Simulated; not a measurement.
Results of a calculation; reference values are marked as such.
All-electron atom: the gadolinium ion Gd4+ in [Kr] 4d10 4f6 5s1 5p6 5f1 (not the ground configuration). Level of theory: scalar-relativistic Kohn-Sham, SCAN, spin-unpolarised, spherical densities, finite nucleus; meta-GGA in the generalised Kohn-Sham scheme; Fermi nuclear charge, rms radius 5.1569 fm (a radial shooting solver on a logarithmic mesh with Libxc functionals).

Normalised radial functions P(r) = r R(r), r in bohr:

r	4s	4p
0.002278	0.1994	0.0106
0.002652	0.2219	0.0138
0.003087	0.2457	0.0179
0.003594	0.2706	0.0231
0.00415	0.2946	0.0295
0.004831	0.3196	0.0380
0.005624	0.3434	0.0489
0.006548	0.3645	0.0628
0.007623	0.3812	0.0803
0.008874	0.3911	0.1022
0.01033	0.3918	0.1292
0.01203	0.3800	0.1623
0.014	0.3525	0.2020
0.0163	0.3060	0.2488
0.01898	0.2379	0.3025
0.02209	0.1463	0.3621
0.02572	0.0315	0.4255
0.02994	-0.1030	0.4884
0.03485	-0.2494	0.5446
0.04057	-0.3951	0.5853
0.04723	-0.5221	0.5994
0.05499	-0.6070	0.5741
0.06402	-0.6249	0.4970
0.07452	-0.5538	0.3585
0.08676	-0.3813	0.1571
0.1002	-0.1286	-0.0835
0.1166	0.2023	-0.3634
0.1358	0.5423	-0.6271
0.1581	0.8140	-0.8190
0.184	0.9313	-0.8787
0.2142	0.8291	-0.7605
0.2494	0.4902	-0.4519
0.2904	-0.0398	0.0149
0.338	-0.6445	0.5530
0.3935	-1.1812	1.0515
0.4581	-1.5210	1.4009
0.5333	-1.5964	1.5303
0.6209	-1.4260	1.4353
0.7228	-1.1003	1.1757
0.8415	-0.7355	0.8459
0.9796	-0.4277	0.5363
1.14	-0.2140	0.2972
1.328	-0.0898	0.1408
1.546	-0.0313	0.0566
1.799	-0.0089	0.0190
2.095	-0.0020	0.0052
2.419	-0.0004	0.0012
2.816	0.0000	0.0002
3.278	0.0000	0.0000
3.817	0.0000	0.0000
4.443	0.0000	0.0000
5.173	0.0000	0.0000
6.022	0.0000	0.0000
7.01	0.0000	0.0000
8.161	0.0000	0.0000
9.501	0.0000	0.0000
11.06	0.0000	0.0000

4s: eigenvalue -432.88 eV, 3 radial nodes at r = 0.0267, 0.107, 0.287 bohr, <r> = 0.552 bohr, 90 % of the charge inside 0.791 bohr. 4p: eigenvalue -337.67 eV, 2 radial nodes at r = 0.0956, 0.289 bohr, <r> = 0.583 bohr, 90 % of the charge inside 0.847 bohr.

Empty levels of this run are not shown, since the potential may be unsettled where no density lies.

Time and hardware: the run behind this took 0.12 s of wall time on one thread (processor not recorded).
